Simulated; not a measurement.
Effect of the nuclear size on neutral fermium, [Rn] 5f12 7s2. Calculated with a radial shooting solver on a logarithmic mesh with Libxc functionals: Dirac Kohn-Sham, relativistic LDA (MacDonald-Vosko exchange, VWN5 correlation), spin-unpolarised, spherical densities, finite nucleus; open shells fill j = l - 1/2 first; Fermi nuclear charge, rms radius 5.89 fm. The rms radius is varied about that value; shifts are against it.

| rms radius (fm) | total energy shift (eV) | density at nucleus (e/bohr^3) | 1s1/2 shift (meV) | 2s1/2 shift (meV) | 5p1/2 shift (meV) | 6s1/2 shift (meV) | 6p1/2 shift (meV) | 7s1/2 shift (meV) | 7p1/2 (empty) shift (meV) |
|---|---|---|---|---|---|---|---|---|---|
| 5.1319 | -189 | 1.312e+07 | -70600 | -13000 | -20.0 | -44.1 | -0.197 | -1.90 | 1.26 |
| 5.3261 | -141 | 1.279e+07 | -52700 | -9700 | -15.0 | -32.9 | -0.150 | -1.42 | 0.940 |
| 5.8852 | 0 | 1.194e+07 | 0.000 | 0.000 | 0.000 | 0.000 | 0.000 | 0.000 | 0.000 |
| 6.3678 | 125 | 1.13e+07 | 46800 | 8600 | 13.4 | 29.2 | 0.146 | 1.26 | -0.834 |
| 6.9857 | 289 | 1.06e+07 | 108000 | 19900 | 31.1 | 67.5 | 0.355 | 2.90 | -1.93 |

Slopes of the eigenvalues against <r^2> in GHz/fm^2, as finite differences over the two radii next to the reference (eigenvalue slopes, not the field-shift constants of lines): 1s1/2 1970000, 2s1/2 363000, 5p1/2 563, 6s1/2 1230, 6p1/2 5.87, 7s1/2 53.0, 7p1/2 (empty) -35.2.

Run times: 5 timed runs behind this took 0.21 s of wall time each, on one thread (processor not recorded).
